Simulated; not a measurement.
```yaml
crystal:
  periodic: [false, false, false]
  atoms:
    - {symbol: Ni, position_ang: [-0.140877, 0.105154, 0.393065]}
    - {symbol: C, position_ang: [-0.096311, -0.149552, 1.990356]}
    - {symbol: O, position_ang: [-0.066948, 0.044604, 3.098054]}
    - {symbol: C, position_ang: [1.635522, -0.198801, -0.641273]}
    - {symbol: O, position_ang: [2.758467, -0.043781, -0.789882]}
    - {symbol: C, position_ang: [-0.903246, 1.471918, -0.526000]}
    - {symbol: O, position_ang: [-1.207579, 2.461758, -0.935035]}
    - {symbol: C, position_ang: [-0.875762, -1.721185, -0.667698]}
    - {symbol: O, position_ang: [-1.460279, -2.452725, -0.938461]}
basis:
  gaussian: {orbitals: def2-mTZVP}
magnetization: {spin_polarized: true, initial_magnetization: 0}
hamiltonian: {xc: {name: wB97}}
scf: {omitted_lower_state_checks: [starts]}
output: {forces: true}
```

```sh
$ dft run in.yaml --threads 4 --pin off --events-out ev --progress --plain --max-ram 8704MiB
```

Shortened log:

```
Functional definition: wB97
1708 factors; their error is unknown
567 factors; integrals over basis functions are off by at most 3.1e-5 eV
mean field evaluation 1: about -53367.1600 eV, gradient 8.5e1 eV
mean field evaluation 2: about -52959.1526 eV, gradient 3.9e2 eV
mean field evaluation 4: about -53382.9767 eV, gradient 1.4e1 eV
mean field evaluation 8: about -53383.5948 eV, gradient 1.1e0 eV
mean field evaluation 16: about -53383.5757 eV, gradient 9.7e-4 eV
mean field -53383.57568410 eV, -1961.8102217036 hartree, gradient 8.5e-5 eV, S^2 0.000000; 0 other end points of the search recorded, 0 dependent functions left out
reference -53383.57567274 eV, -1961.8102212860 hartree; 42, 42 occupied and 163, 163 virtual orbitals, 1708 factors
Total energy: -53383.57567274 eV, -1961.8102212860 hartree
Atom 0 at    -0.140877     0.105154     0.393065 Å, force     0.478674    -1.738104    -6.073808 eV/Å
Atom 1 at    -0.096311    -0.149552     1.990356 Å, force    -0.002754     0.525584     1.060325 eV/Å
Atom 2 at    -0.066948     0.044604     3.098054 Å, force     0.099831    -0.152124     3.489413 eV/Å
Atom 3 at     1.635522    -0.198801    -0.641273 Å, force     0.888196     0.936869     0.961356 eV/Å
Atom 4 at     2.758467    -0.043781    -0.789882 Å, force    -1.050121    -0.389632    -0.187302 eV/Å
Atom 5 at    -0.903246     1.471918    -0.526000 Å, force     1.111097    -2.457717     2.128769 eV/Å
Atom 6 at    -1.207579     2.461758    -0.935035 Å, force    -1.194867     3.053639    -1.634192 eV/Å
Atom 7 at    -0.875762    -1.721185    -0.667698 Å, force    20.062399    26.061981     9.877145 eV/Å
Atom 8 at    -1.460279    -2.452725    -0.938461 Å, force   -20.392455   -25.840497    -9.621707 eV/Å
Dipole moment:    -0.060613    -0.375833    -0.499861 e Å
Checks for a lower state left out: starts
```

It took 5 s on 4 threads of AMD EPYC 9R45 on a shared host, peak host memory 0.79 GiB.
